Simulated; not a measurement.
Kinetic energies: the exact non-interacting value of the Kohn-Sham orbitals and orbital-free approximations, in hartree. Species: Ti7+ [Ne] 3s2 3p3; Cr [Ar] 3d5 4s1; Zn2+ [Ar] 3d10; Sg6+ [Rn] 5f14; In+ [Kr] 4d10 5s2. Calculated with a radial shooting solver on a logarithmic mesh with Libxc functionals: non-relativistic Kohn-Sham, PBE, spin-polarised, spherical densities, point nucleus. Every spin shell is full or empty, so the densities are truly spherical. Functionals are evaluated on that one density, not self-consistently.

functional,Ti7+,Cr,Zn2+,Sg6+,In+
exact,831.984,1043.36,1776.95,35916.7,5739.59
Thomas-Fermi,774.43,973.42,1664.0,34407,5434.4
TF + vW,1245.0,1530.8,2541.6,45972,7835.5
TF + vW/9,826.72,1035.4,1761.5,35692,5701.2
TF + vW/5,868.55,1084.9,1839.5,36720,5914.7
LC94,832.67,1043.2,1775.0,35932,5744.1
APBEK,833.58,1044.3,1776.6,35937,5747.2
revAPBEK,836.20,1047.2,1780.9,35980,5757.6
Perdew 92,826.82,1035.5,1761.7,35695,5701.8
Pearson,820.06,1029.2,1753.9,35647,5687.1
LKT,1064.7,1313.1,2192.4,41065,6849.9
PG1,1019.3,1258.7,2106.1,39920,6612.2
DePristo-Kress,832.04,1042.5,1773.5,35847,5734.9
Ernzerhof,831.38,1040.2,1768.5,35757,5717.4

Time and hardware: 5 timed runs behind this took 0.13 to 0.35 s of wall time each (median 0.18 s), on one thread (processor not recorded).
